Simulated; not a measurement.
Reactions of `C[Se][GaH][F]`.

Program: an electronic-structure code. Geometries: PBE0-D4/def2-TZVP. ΔE: electronic, gas phase. CCSD(T)/CBS is the MP2 limit (def2-TZVPP, def2-QZVPP) plus CCSD(T) − MP2 in def2-TZVPP, frozen cores. This one scheme is used for every species. DFT in def2-TZVPP. B3LYP here is the variant with VWN-RPA as its local correlation; programs differ in this. def2 core potentials past Kr. For Br, Ga, Ge, Sb, Se outer-core shells are correlated without core-valence functions, which leaves a few kJ/mol of doubt a bond. Scalar relativity is left out up to krypton. Each species was taken in one conformer, which may not be the lowest.

| reaction | ωB97X-V (kJ/mol) | B3LYP-D4 (kJ/mol) | r2SCAN-D4 (kJ/mol) | CCSD(T)/CBS(def2) (kJ/mol) |
| --- | --- | --- | --- | --- |
| `C[Se][GaH][F]` + HBr → `[F][GaH][Br]` + `C[SeH]` | -25 | -20 | -20 | -19 |
| `C[Se][GaH][F]` + `O=CBF` → `C[Se]BF` + `O=[CH][GaH][F]` | 45 | 43 | 39 | 48 |
| `C[Se][GaH][F]` + dimethylamine → `CN(C)C` + `[F][GaH][SeH]` | 7 | 11 | 10 | 10 |
| `C[Se][GaH][F]` + `BCl` → `C[Se]BCl` + `[F][GaH2]` | 25 | 27 | 22 | 27 |
| `C[Se][GaH][F]` + `[Cl][AlH][Cl]` → `C[Se][Al]([Cl])[Cl]` + `[F][GaH2]` | -6 | -5 | -5 | -6 |
| `C[Se][GaH][F]` + `[OH][GeH2][SiH3]` → `C[Se][GeH2][OH]` + `[F][GaH][SiH3]` | 30 | 30 | 33 | 32 |
| `C[Se][GaH][F]` + `OC(Cl)Cl` → `C[Se][GaH][Cl]` + `OC(F)Cl` | -51 | -49 | -51 | -47 |
| `C[Se][GaH][F]` + `[NH2][SbH][SH]` → `[CH3][Sb]([NH2])[SH]` + `[F][GaH][SeH]` | -36 | -34 | -36 | -42 |
| `C[Se][GaH][F]` + BH₃ → `[BH2][GaH][F]` + `C[SeH]` | 113 | 117 | 118 | 118 |

Largest T1 diagnostic: 0.016, for `O=[CH][GaH][F]`.

Wall-clock times of runs on species here (2 to 13 atoms): PBE0-D4/def2-TZVPP single point (25 runs), 0.45 to 6 s each on 2 to 4 threads; PBE0-D4/def2-TZVP vibrational analysis (23 runs), 3.1 s to 2.9 min each on 2 to 4 threads, plus one NVIDIA H100 GPU for one of the runs. They ran on various AMD EPYC, Arm Neoverse and Intel Xeon processors (where recorded). Some hosts and some GPUs were shared, so the times are rough. The program was a development build.
